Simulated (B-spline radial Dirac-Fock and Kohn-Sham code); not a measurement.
**Subshell photoionisation cross sections of Sg⁵⁺ against photon energy**

System: Sg⁵⁺ in the configuration [Rn] 5f14 6d1 (predicted ground configuration).

Level of theory: the independent-particle Dirac-Slater model, thresholds from Dirac-Fock; a radial B-spline solver. Values are in kb; a dash marks an energy below the computed threshold. Values for outer subshells far above threshold carry numerical ripple of a few per cent.

```
hν (eV)  1s     4d5/2     4f7/2     5f7/2        6s
    191   –         –         –      2390      72.1
    400   –         –         –       236      19.8
    600   –         –         –       321      11.1
    899   –         –      1960       221      6.34
   2950   –       109       117      15.7      1.05
   4000   –      59.4      44.4      6.33     0.652
   7560   –      13.1      4.79     0.762     0.227
 8047.8   –      11.1      3.79     0.608     0.203
  10800   –      4.90      1.23     0.205     0.120
  12000   –      3.62     0.817     0.137    0.0997
  40000   –    0.0745   0.00511  0.000932   0.00992
  96600   –   0.00309  0.000101  1.88e-05   0.00146
 150000   –  0.000616  1.44e-05  2.73e-06  0.000536
```

At 150000 eV the multipoles beyond E1 give 65.2 % of 4d5/2, 79.9 % of 4f7/2, 79.8 % of 5f7/2, 14.0 % of 6s.
